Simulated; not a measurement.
Compare A (`C[CH](C)[AlH][NH2]`) with its isomer B (`CC(C)[NH][AlH2]`).

Calculated with an electronic-structure code (gas phase, PBE0-D4/def2-TZVP geometries, no zero-point term in ΔE). CBS: MP2 limit from def2 TZ/QZ plus the TZ coupled-cluster correction, frozen cores. Functionals use def2-TZVPP. B3LYP here is the variant with VWN-RPA as its local correlation; programs differ in this. Each species was taken in one conformer, which may not be the lowest.

(1) Which isomer does CCSD(T)/CBS put lower? Give the gap. (Best estimate.)

(2) Give E(B) − E(A) in kcal/mol with CCSD(T)/def2-SVP, BLYP-D4, MP2/def2-TZVPP, B3LYP-D4, PBE0-D4, PBE-D4, B3LYP. (An estimate is asked.)

(3) Does the order hold for the free energy at 298.15 K (harmonic terms from PBE0-D4)? (Best estimate.)

Largest T1 diagnostic: 0.011.

## Answers

(1) The program gave: A, by 9.4 kcal/mol.

(2) Computed: CCSD(T)/def2-SVP 4.3, BLYP-D4 8.8, MP2/def2-TZVPP 9.4, B3LYP-D4 9.0, PBE0-D4 9.5, PBE-D4 9.5, B3LYP 9.3. None reverses the order clearly.

(3) The program gave: Yes: G(B) − G(A) = +9.4 kcal/mol, for one conformer each. Modes under 60 cm⁻¹, often nearly free rotors, make the harmonic entropy too high.

From BLYP to BHLYP (50 % exact exchange), in def2-TZVPP and without D4, E(B) − E(A) moves by −0.8 kcal/mol. At CCSD(T), def2-SVP lies −5.1 kcal/mol from the extrapolated value and def2-TZVPP −0.8 kcal/mol.

Wall-clock times of runs on species here (15 atoms): BLYP-D4/def2-TZVPP single point (2 runs), 3.1 to 7 s each on 2 to 4 threads, plus one NVIDIA H100 GPU for one of the runs; CCSD(T)/def2-TZVPP single point (2 runs), 15 s to 17 min each on 2 to 4 threads, plus one NVIDIA H100 GPU for one of the runs. They ran on AMD EPYC 7R13 or Arm Neoverse V1. The hosts and some GPUs were shared with other jobs. The program was a development build.
